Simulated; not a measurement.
All-electron atom: At+ in [Hg] 6p4. Calculated with a radial shooting solver on a logarithmic mesh with Libxc functionals: Dirac Kohn-Sham, PBEsol, spin-unpolarised, spherical densities, finite nucleus; open shells fill j = l - 1/2 first; Fermi nuclear charge, rms radius 5.5391 fm.

Radial electron density D(r) = 4 pi r^2 rho(r):

| r (bohr) | D(r) (e/bohr) |
|---|---|
| 0.000686 | 8.829 |
| 0.0007987 | 11.02 |
| 0.0009298 | 13.70 |
| 0.001082 | 16.97 |
| 0.00126 | 20.92 |
| 0.001467 | 25.65 |
| 0.001708 | 31.27 |
| 0.001988 | 37.86 |
| 0.002314 | 45.48 |
| 0.002694 | 54.12 |
| 0.003137 | 63.72 |
| 0.003652 | 74.11 |
| 0.004251 | 84.99 |
| 0.004949 | 95.88 |
| 0.005761 | 106.2 |
| 0.006654 | 114.7 |
| 0.007746 | 121.7 |
| 0.009018 | 125.8 |
| 0.0105 | 126.8 |
| 0.01222 | 124.6 |
| 0.01423 | 120.2 |
| 0.01656 | 115.2 |
| 0.01928 | 112.1 |
| 0.02245 | 113.1 |
| 0.02613 | 119.8 |
| 0.03042 | 131.7 |
| 0.03542 | 145.9 |
| 0.04123 | 157.4 |
| 0.048 | 161.1 |
| 0.05588 | 155.0 |
| 0.06505 | 142.2 |
| 0.07573 | 130.9 |
| 0.08816 | 129.1 |
| 0.1026 | 138.5 |
| 0.1195 | 150.6 |
| 0.1391 | 151.8 |
| 0.1619 | 135.5 |
| 0.1885 | 109.6 |
| 0.2195 | 91.48 |
| 0.2555 | 91.29 |
| 0.2974 | 101.5 |
| 0.3463 | 104.7 |
| 0.4031 | 91.25 |
| 0.4693 | 67.39 |
| 0.5463 | 46.25 |
| 0.636 | 34.79 |
| 0.7404 | 30.36 |
| 0.8551 | 27.22 |
| 0.9954 | 22.17 |
| 1.159 | 16.17 |
| 1.349 | 11.09 |
| 1.571 | 7.695 |
| 1.828 | 5.583 |
| 2.129 | 4.079 |
| 2.478 | 2.808 |
| 2.885 | 1.727 |
| 3.358 | 0.9161 |
| 3.91 | 0.4092 |
| 4.551 | 0.1516 |
| 5.299 | 0.04554 |
| 6.168 | 0.01065 |
| 7.181 | 0.001856 |
| 8.36 | 0.0002304 |

D(r) has 4 maxima, at r = 0.0102, 0.0472, 0.130, 0.333 bohr, and minima at 0.0202, 0.0834, 0.236 bohr, inside which lie 2.04, 10.97, 30.05 electrons.

The calculation behind this took 0.22 s (wall time) on one thread of Arm Neoverse N1. The host was shared with other jobs.
